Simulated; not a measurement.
Gas-phase electronic energies from the program, PBE0-D4/def2-TZVP geometries. CBS: MP2 limit from def2 TZ/QZ plus the TZ coupled-cluster correction, frozen cores. This one scheme is used for every species. Functionals use def2-TZVPP. For Ge outer-core shells are correlated without core-valence functions, which leaves a few kJ/mol of doubt a bond. Scalar relativity is left out up to krypton. One conformer a species, not always the lowest.

Reaction (ligand exchange at a Ge–S bond): `[OH][Ge]1([SH])[CH2][O]1` + NH₃ → `[NH2][Ge]1([OH])[CH2][O]1` + H₂S

`[OH][Ge]1([SH])[CH2][O]1`:

```xyz
9

O     0.104   -1.415    1.555
Ge    0.067   -0.392    0.124
S     1.056   -1.445   -1.532
C    -0.641    1.354    0.147
O    -1.585    0.279   -0.131
H     0.882   -1.979    1.571
H     1.390   -0.300   -2.151
H    -0.474    2.040   -0.683
H    -0.800    1.859    1.100
```

NH₃:

```xyz
4

N    -0.072   -0.257   -0.091
H    -0.305   -0.125    0.885
H     0.922   -0.091   -0.184
H    -0.545    0.473   -0.610
```

`[NH2][Ge]1([OH])[CH2][O]1`:

Z-matrix (Å, degrees):
```
Ge
O 1 1.762
C 1 1.882 2 125.2
N 1 1.800 2 105.3 3 175.9
O 1 1.808 2 112.9 3 -52.3
H 2 0.961 1 111.1 3 33.8
H 3 1.090 1 121.0 2 14.7
H 3 1.090 1 121.2 2 167.0
H 4 1.008 1 116.7 2 -142.0
H 4 1.010 1 113.6 2 -10.9
```

H₂S:

Cartesian coordinates in Å:
```
S 0.113 0.056 -0.606
H 0.741 -0.566 0.402
H -0.854 0.510 0.204
```

```
             level  ΔE (kJ/mol)  difference from CCSD(T)/CBS
           PBE0-D4         35.5                          6.6
        r2SCAN0-D4         32.4                          3.5
      CAM-B3LYP-D4         24.7                         -4.2
           ωB97M-V         28.3                         -0.6
               PBE         38.5                          9.6
            revPBE         39.9                         11.0
           r2SCANh         33.8                          4.9
RPA@PBE/def2-TZVPP         24.8                         -4.1
       HF/def2-SVP         12.5                        -16.4
SCS-MP2/def2-TZVPP         25.7                         -3.2
       CCSD(T)/CBS         28.9                            0
```

What do rigid-rotor, harmonic-oscillator terms from PBE0-D4/def2-TZVP frequencies (298.15 K, 1 bar) make of the CCSD(T)/CBS value? (Estimate.)

Computed: ΔZPE = -7.3 kJ/mol, ΔH = +20.7 kJ/mol, ΔS = -1 J/(mol·K), ΔG = +21.2 kJ/mol.

Largest T1 diagnostic among the species: 0.013.

From BLYP to BHLYP (50 % exact exchange), in def2-TZVPP and without D4, ΔE moves by −8.8 kJ/mol. At CCSD(T), def2-SVP lies −8.8 kJ/mol from the extrapolated value and def2-TZVPP −2.4 kJ/mol. In def2-TZVPP, CCSD(T) changes the Hartree–Fock value by +8.3 kJ/mol (the triples alone add +3.0 kJ/mol) and MP2 changes it by +10.9 kJ/mol.

CCSD(T)/CBS has its own doubt, a few kJ/mol and more with outer-core shells, so smaller differences from it don't rank the levels.

Wall-clock times of runs on species here (3 to 10 atoms): PBE0-D4/def2-TZVPP single point (4 runs), 0.25 to 3.6 s each; r2SCAN0-D4/def2-TZVPP single point (4 runs), 0.55 to 6.5 s each; CCSD(T)/def2-SVP single point (4 runs), 0.15 to 8.5 s each; B97M-V/def2-TZVPP single point (4 runs), 0.55 to 11 s each; PBE0-D4/def2-TZVP relaxation (4 runs), 0.6 to 48 s each; PBE0-D4/def2-TZVP vibrational analysis (4 runs), 2.9 s to 2.7 min each. They ran on 2 to 4 threads of various AMD EPYC and Arm Neoverse processors (where recorded). Some hosts were shared, so the times are rough. The program was a development build.
